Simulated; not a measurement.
Cartesian coordinates in Å:
```
F 1.149 -1.017 -1.314
C 0.579 -1.045 -0.081
O 0.573 0.235 0.479
C -0.488 1.022 0.194
F -1.630 0.504 0.665
F -0.289 2.191 0.771
F -0.656 1.207 -1.113
H -0.435 -1.441 -0.176
H 1.197 -1.656 0.575
```

Charge 0, multiplicity 1.

Q: List the PBE/def2-TZVPP orbital energies in eV. (Best estimate.)

A: the program gave: Occupied: -661.39, -661.32, -661.29, -660.46, -512.28, -276.93, -273.02, -33.90, -31.34, -31.16, -30.96, -27.92, -19.27, -17.03, -15.45, -15.38, -15.29, -13.39, -13.15, -11.88, -11.59, -11.55, -10.72, -10.65, -10.10, -9.95, -9.53, -8.70, -8.50. Lowest empty: 0.70, 1.29, 1.73, 1.82, 2.89, 3.14, 3.31, 4.49.
